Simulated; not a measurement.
Problem. These are the eigenvalues of the occupied orbitals of an atom or ion with whole-number occupations (hartree). Method: Dirac Kohn-Sham, PBE, spin-unpolarised, spherical densities, finite nucleus; Fermi nuclear charge, rms radius of each element as measured or else 0.836 A^(1/3) + 0.57 fm; computed with a radial shooting solver on a logarithmic mesh with Libxc functionals.

| orbital | eigenvalue |
|---|---|
| 1s1/2 | -5493.434 |
| 2s1/2 | -1069.059 |
| 2p1/2 | -1036.507 |
| 2p3/2 | -798.1408 |
| 3s1/2 | -278.6640 |
| 3p1/2 | -263.3237 |
| 3p3/2 | -206.9396 |
| 3d3/2 | -182.8311 |
| 3d5/2 | -172.1713 |
| 4s1/2 | -75.32968 |
| 4p1/2 | -68.10523 |
| 4p3/2 | -52.66505 |
| 4d3/2 | -41.28833 |
| 4d5/2 | -38.57997 |
| 4f5/2 | -23.58613 |
| 4f7/2 | -22.82503 |
| 5s1/2 | -17.78554 |
| 5p1/2 | -14.75550 |
| 5p3/2 | -10.69572 |
| 5d3/2 | -6.26670 |
| 5d5/2 | -5.67079 |
| 6p1/2 | -1.89614 |
| 6p3/2 | -1.23013 |
| 5f5/2 | -0.77706 |
| 5f7/2 | -0.68616 |
| 7s1/2 | -0.30971 |
| 7p1/2 | -0.14598 |
| 7p3/2 | -0.09053 |

Which element is it, and in what charge state? The configuration may be excited. Open shells, if any, are shared by 2j + 1.

Solution. Z = 102, nobelium, charge 0: No in [Xe] 4f14 5d10 5f14 6p6 7s2 7p2. The list shows which subshells hold electrons but not how many an open one holds; the 1s level, -5493.4 hartree, gives Z - s = 104.8 by -(Z - s)^2/2, which with screening and relativity narrows Z to a few neighbours, and the depths of the outer levels then fix element, charge and occupations together.

Run time: the run behind this took 0.21 s of wall time on one thread (processor not recorded).
